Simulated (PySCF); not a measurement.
Isomers of C5H6N2.

All values: CAM-B3LYP/def2-SVPD (PySCF) at GFN2-xTB geometries, gas phase, one conformer each. Core orbitals are frozen in the response; Δα² is half the sum of the squared differences of the principal polarisabilities.

Question: Rank by dipole moment, highest first.
A. `[CH3:1][NH:2][C@@H:3]1[CH:4]=[C:5]1[C:6]#[N:7]` with C1–N2–C3–C4 160°
B. 3-methylpyridazine (`CC1=CC=CN=N1`)
C. `[CH2:1]=[N:2][C:3](=[CH2:4])[CH2:5][C:6]#[N:7]` with C1–N2–C3–C4 -53°, N2–C3–C5–C6 -74°
D. `NC1=CC=CN=C1`

Answer: A (4.77 D), B (4.17 D), C (3.56 D), D (3.34 D).

Question: Rank by HOMO–LUMO gap, highest first.
A. `Nc1cccnc1`
B. `[CH3:1][NH:2][C@@H:3]1[CH:4]=[C:5]1[C:6]#[N:7]` with C1–N2–C3–C4 160°
C. `[CH2:1]=[N:2][C:3](=[CH2:4])[CH2:5][C:6]#[N:7]` with C1–N2–C3–C4 -53°, N2–C3–C5–C6 -74°

Answer: C (8.35 eV), A (7.93 eV), B (7.64 eV).

Question: Rank by HOMO energy, highest first.
A. `Nc1cccnc1`
B. `[CH2:1]=[N:2][C:3](=[CH2:4])[CH2:5][C:6]#[N:7]` with C1–N2–C3–C4 -53°, N2–C3–C5–C6 -74°
C. `[CH3:1][NH:2][C@@H:3]1[CH:4]=[C:5]1[C:6]#[N:7]` with C1–N2–C3–C4 160°
D. `Cc1nnccc1` (3-methylpyridazine)

Answer: A (-7.47 eV), D (-7.98 eV), C (-8.39 eV), B (-8.63 eV).

All values together:

| SMILES | μ (D) | HOMO (eV) | LUMO (eV) | α (Å³) | Δα (Å³) |
| --- | --- | --- | --- | --- | --- |
| Nc1cccnc1 | 3.34 | -7.47 | 0.47 | 10.71 | 6.84 |
| CN[C@@H]1C=C1C#N | 4.77 | -8.39 | -0.75 | 10.53 | 5.19 |
| Cc1cccnn1 | 4.17 | -7.98 | -0.28 | 10.21 | 5.75 |
| C=NC(=C)CC#N | 3.56 | -8.63 | -0.29 | 10.44 | 2.82 |

Conformers: `[CH3:1][NH:2][C@@H:3]1[CH:4]=[C:5]1[C:6]#[N:7]` with C1–N2–C3–C4 160°; `[CH2:1]=[N:2][C:3](=[CH2:4])[CH2:5][C:6]#[N:7]` with C1–N2–C3–C4 -53°, N2–C3–C5–C6 -74°.

Run times: 4 timed runs behind this (TDDFT CAM-B3LYP/def2-SVPD; inputs of 13 atoms) needed 32 to 69 s of wall time each, on one thread of AMD EPYC or Arm Neoverse N1 (where recorded). Some hosts were shared with other jobs, which can slow a run.
